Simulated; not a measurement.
Reactions of C2H5ClO2Si (`CC(=O)O[SiH2]Cl`).

Computed with an electronic-structure code on PBE0-D4/def2-TZVP structures; ΔE is electronic, products minus reactants. CBS: MP2 limit from def2 TZ/QZ plus the TZ coupled-cluster correction, frozen cores. This one scheme is used for every species, atoms too. Open shells (•) are unrestricted, without spin–orbit coupling. Spin–orbit coupling would lower the free atoms: a little for Cl. def2 core potentials past Kr. For I outer-core shells are correlated without core-valence functions, so the limit isn't a true one: a few kJ/mol of doubt a bond, and 10 to 20 or more in all where bonds break to atoms. Each species was taken in one conformer, which may not be the lowest.

(1) Order these by ΔE at CCSD(T)/CBS, lowest first. (An estimate is asked.)
A. `CC(=O)O[SiH2]Cl` + `CC(F)I` → `FC(I)[SiH2]Cl` + `COC(C)=O`
B. `CC(=O)O[SiH2]Cl` → `O/C=C(\O)[SiH2]Cl`
C. `CC(=O)O[SiH2]Cl` + `C=C[SiH](F)N[SiH2]F` → `C=C[SiH](F)N[SiH2]Cl` + `CC(=O)O[SiH2]F`
D. `CC(=O)O[SiH2]Cl` + `BNC` → `BN(C)[SiH2]Cl` + `CC(=O)O`
E. `CC(=O)O[SiH2]Cl` → `C[SiH2]Cl` + `O=C=O`
F. `CC(=O)O[SiH2]Cl` + `S[Si](Cl)(Cl)Cl` → `Cl[SiH2]S[Si](Cl)(Cl)Cl` + `CC(=O)O`
G. `CC(=O)O[SiH2]Cl` → Cl• + `CC(=O)O[SiH2]`•
H. `CC(=O)O[SiH2]Cl` → `CO[Si]1(Cl)CO1`

Largest T1 diagnostic: 0.018, for `O=C=O`.

## Answers

(1) C (-1.8 kJ/mol), F (+22.9 kJ/mol), D (+39.1 kJ/mol), E (+63.3 kJ/mol), H (+84.8 kJ/mol), A (+166.1 kJ/mol), B (+214.7 kJ/mol), G (+488.7 kJ/mol).

Wall-clock times of runs on species here (3 to 14 atoms): PBE0-D4/def2-TZVP relaxation (17 runs), 3.3 s to 3.1 min each on 2 to 4 threads, plus one NVIDIA H100 GPU for 3 of the runs; PBE0-D4/def2-TZVP vibrational analysis (12 runs), 8.5 s to 4.9 min each on 2 to 4 threads. They ran on various AMD EPYC, Arm Neoverse and Intel Xeon processors (where recorded). Some hosts and some GPUs were shared, so the times are rough. The program was a development build.
